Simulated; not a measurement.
Values are calculated unless marked as measured or tabulated.
All-electron atom: the zirconium ion Zr2+ in [Ar] 3d10 4s2 4p5 4d2 5d1 (not the ground configuration). Level of theory: scalar-relativistic Kohn-Sham, SCAN, spin-polarised, spherical densities, finite nucleus; open shells are filled with parallel spins first (spin-orbit coupling, left out, can overturn this in heavy ions); meta-GGA in the generalised Kohn-Sham scheme; Fermi nuclear charge, rms radius 4.2694 fm (a radial shooting solver on a logarithmic mesh with Libxc functionals).

Local quantities along the radius. ELF = 1/(1 + alpha^2) is the electron localisation function; alpha = (tau - tau_W)/tau_unif compares the Pauli kinetic energy density with that of the uniform gas (summed over spins). tau is taken from the large components.

```
   r/bohr * ELF (the largest magnitude, 1, reaches the edge; | marks zero)
 0.002667 |                                                      *
 0.003586 |                                                      *
  0.00486 |                                                      *
 0.006534 |                                                      *
 0.008855 |                                                      *
  0.01191 |                                                      *
  0.01614 |                                                      *
  0.02169 |                                                    *
   0.0294 |                                               *
  0.03985 |                              *
  0.05357 |                *
   0.0726 |                      *
  0.09761 |                                      *
   0.1323 |                                         *
   0.1779 |                         *
   0.2411 |               *
   0.3241 |                                 *
   0.4392 |                                          *
   0.5905 |                              *
   0.8003 |         *
    1.076 |                               *
    1.458 |                                         *
    1.961 |                         *
    2.657 |  *
    3.573 |*
    4.842 |    *
     6.51 |   *
    8.822 |*
    11.86 *
```

On this mesh the ELF has minima near r = 0.054, 0.24, 0.80, 3.1 bohr, which separate the shells, and maxima near 0.11 (0.77), 0.44 (0.78), 1.5 (0.76).

The run behind this needed 0.22 s (wall time) on one thread of Arm Neoverse V2. The host was shared with other jobs.
